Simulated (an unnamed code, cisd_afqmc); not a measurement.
System: BH₃S, charge 0, singlet. BH3S (SMILES BS).
B3LYP-D3(BJ)/def2-TZVP minimum from the unnamed code:
```xyz
5

B     -0.7938    -0.9118     0.1461
H     -0.3835    -1.9590     0.5257
H     -1.9390    -0.7211    -0.0944
S      0.4169     0.3671    -0.0433
H     -0.3781     1.3651    -0.4697
```
Charge 0, spin multiplicity 1.

Atomisation energy term by term, kcal/mol (programs: unnamed code, cisd_afqmc). UHF or UKS for unpaired electrons; spin-orbit terms are left out. Cores are frozen in correlated methods. Rows without X2C or -DK are non-relativistic. AFQMC is phaseless with a CISD trial state; ± is one standard error, without the phaseless bias. Outlying blocks are dropped, and bars are widened where a walk drifts. Over all cases where full CI ran beside it in this data, AFQMC minus full CI had a median of +0.1 mEh and passed +0.4 mEh in a tenth of the cases. CBS(X,Y): correlation extrapolated as X^-3, Hartree-Fock from the larger set (Q,5: extrapolated as (X+1)exp(-9√X)). A bracket is a step between two methods taken in the basis named. 'core' is core correlation in cc-pwCVTZ (1s frozen past Ne), 'X2C' scalar relativity in cc-pVTZ-DK, both at CCSD(T). For partners of very few electrons the exact lower level stands in for a higher one.

| term | basis | kcal/mol |
|---|---|---|
| Hartree-Fock | CBS(cc-pV(Q+d)Z,cc-pV(5+d)Z) | 290.52 |
| CCSD correlation | CBS(cc-pV(Q+d)Z,cc-pV(5+d)Z) | 79.44 |
| (T) | CBS(cc-pV(Q+d)Z,cc-pV(5+d)Z) | 5.03 |
| CCSDT(Q) - CCSD(T) | cc-pV(T+d)Z | 0.21 |
| CCSDTQ - CCSDT(Q) | cc-pV(D+d)Z | -0.02 |
| core correlation | cc-pwCVTZ | 1.55 |
| scalar relativity | X2C, cc-pVTZ-DK | -0.44 |
| minus zero-point energy | B3LYP-D3(BJ)/def2-TZVP, harmonic | -18.98 |
| sum: D0 |  | 357.3 |

The step beyond CCSD(T) by other levels: CCSDTQ in cc-pV(D+d)Z 0.33; AFQMC/CISD in cc-pV(D+d)Z 0.28 ± 0.28; CCSDT(Q) in cc-pV(D+d)Z 0.36 kcal/mol.
